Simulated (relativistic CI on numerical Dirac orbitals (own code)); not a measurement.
**Slater and spin-orbit integrals, Mt63+**

Computed by Dirac-Coulomb-Breit CI, orbitals from a KLI potential per configuration, QED by a radiative potential, unscaled Slater integrals (own radial code, finite nucleus).

Slater integrals F^k, G^k are unscaled and averaged over j, outside the closed core [Ar] 3d10; ζ comes from projecting the Hamiltonian with its Breit term on Σ l·s of the shell.

- 4s2 4p6 4d9 4f: ζ(4d) = 419000, F^2(4d,4f) = 402740, F^4(4d,4f) = 260480, G^1(4d,4f) = 387660, G^3(4d,4f) = 274450, G^5(4d,4f) = 203840, ζ(4f) = 93673 cm⁻¹; <r>(4d) = 0.2495, <r^2>(4d) = 0.07142, <r>(4f) = 0.2284, <r^2>(4f) = 0.05891 (bohr units).
- 4s2 4p5 4d10 4f: ζ(4p) = 3.9513e+06, F^2(4p,4f) = 411440, G^2(4p,4f) = 315100, G^4(4p,4f) = 233850, ζ(4f) = 93449 cm⁻¹; <r>(4p) = 0.2456, <r^2>(4p) = 0.06888, <r>(4f) = 0.2284, <r^2>(4f) = 0.05891 (bohr units).
- 4s 4p6 4d10 4f: G^3(4s,4f) = 302960, ζ(4f) = 94163 cm⁻¹; <r>(4s) = 0.2284, <r^2>(4s) = 0.05905, <r>(4f) = 0.2283, <r^2>(4f) = 0.05885 (bohr units).

Averages of the first 10 configurations, taken without configuration mixing, which lowers the lowest level and can move excited configurations by several eV; other configurations of the list can lie among them:

```json
{"Configuration": "4s2 4p6 4d10", "Parity": "even", "States": "1", "Average energy above the lowest level (eV)": "0.2"}
{"Configuration": "4s2 4p6 4d9 4f", "Parity": "odd", "States": "140", "Average energy above the lowest level (eV)": "453.8"}
{"Configuration": "4s2 4p5 4d10 4f", "Parity": "even", "States": "84", "Average energy above the lowest level (eV)": "1123.8"}
{"Configuration": "4s 4p6 4d10 4f", "Parity": "odd", "States": "28", "Average energy above the lowest level (eV)": "1843.7"}
{"Configuration": "4s2 4p6 4d9 5s", "Parity": "even", "States": "20", "Average energy above the lowest level (eV)": "1222.2"}
{"Configuration": "4s2 4p6 4d9 5p", "Parity": "odd", "States": "60", "Average energy above the lowest level (eV)": "1535.8"}
{"Configuration": "4s2 4p6 4d9 5d", "Parity": "even", "States": "100", "Average energy above the lowest level (eV)": "1831.4"}
{"Configuration": "4s2 4p5 4d10 5s", "Parity": "odd", "States": "12", "Average energy above the lowest level (eV)": "1893.8"}
{"Configuration": "4p6 4d10 4f2", "Parity": "even", "States": "91", "Average energy above the lowest level (eV)": "3692.2"}
{"Configuration": "4p6 4d9 4f3", "Parity": "odd", "States": "3640", "Average energy above the lowest level (eV)": "4147.2"}
```

Time and hardware: the run behind this took 3.4 s of wall time on one thread of Arm Neoverse N1. The host was shared with other jobs.
